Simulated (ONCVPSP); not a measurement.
**Building the ONCV potential for thorium (Th) (PBEsol, scalar-relativistic).**

The input file (ONCVPSP 4.0.1):

```
# ATOM AND REFERENCE CONFIGURATION
# atsym  z   nc   nv     iexc    psfile
  Th 90.00   15    2  -116133      upf
#
#   n    l    f
    1    0    2.00
    2    0    2.00
    2    1    6.00
    3    0    2.00
    3    1    6.00
    3    2   10.00
    4    0    2.00
    4    1    6.00
    4    2   10.00
    4    3   14.00
    5    0    2.00
    5    1    6.00
    5    2   10.00
    6    0    2.00
    6    1    6.00
    6    2    2.00
    7    0    1.50
#
# PSEUDOPOTENTIAL AND OPTIMIZATION
# lmax
    3
#
#   l,   rc,      ep,       ncon, nbas, qcut
    0    2.95    0.00    4    8    1.80
    1    2.85    0.33    4    9    3.10
    2    3.50    0.00    4    9    3.50
    3    2.65    0.04    3    6    4.10
#
# LOCAL POTENTIAL
# lloc, lpopt,  rc(5),   dvloc0
    4    5    1.80    2.00
#
# VANDERBILT-KLEINMAN-BYLANDER PROJECTORs
# l, nproj, debl
    0    2    2.20
    1    2    3.90
    2    3    2.70
    3    3    1.00
#
# MODEL CORE CHARGE
# icmod, fcfact, rcfact
    2    0.55    1.00
#
# LOG DERIVATIVE ANALYSIS
# epsh1, epsh2, depsh
   -2.00    5.00    0.02
#
# OUTPUT GRID
# rlmax, drl
    6.00    0.01
#
# TEST CONFIGURATIONS
# ncnf
    4
# nvcnf
#   n    l    f
    2
    6    2    2.00
    7    0    2.00
#
    2
    6    2    2.00
    7    0    1.00
#
    2
    6    2    2.00
    7    0    0.00
#
    3
    6    2    2.00
    7    0    1.00
    7    1    1.00
#
```

Command:

```bash
oncvpsp.x < Th.dat > Th.out
```

The program printed (shortened: citation, most of the input echo, consistency checks and plot data are left out):

```
[... start of the log left out ...]
         0.00010     0.00272       18.76
         0.00001     0.00027       24.74

Calculating optimized projector #   2

 for l=   0

    Fraction of norm inside rc  0.163969
    Optimizing pswf for qcut=   1.80 a_B^-1,  ecut=   1.62 Ha
    Residual kinetic energy error=  2.95D-01 Ha

    Energy error per electron        Cutoff
         Ha          eV             Ha
         0.01000     0.27211       12.58
         0.00100     0.02721       25.97
         0.00010     0.00272       32.01
         0.00001     0.00027       47.45

   Wellstate for l =  1  n =  8
     eigenvalue =   0.3300
     asymptotic potential =   0.8300
     half-point radius =  7.8415

   Wellstate for l =  1  n = 10
     eigenvalue =   4.2300
     asymptotic potential =   4.7300
     half-point radius =  4.6288

Calculating optimized projector #   1

 for l=   1

    Fraction of norm inside rc  0.099151
    Optimizing pswf for qcut=   3.10 a_B^-1,  ecut=   4.80 Ha

optimize: ERROR ps0norm > uunorm, code will stop
```

The run stopped because the continuity conditions at rc already need more norm inside rc than the all-electron wave has, so norm conservation cannot be met.

The run took about 0.83 s on one core of a shared server CPU.
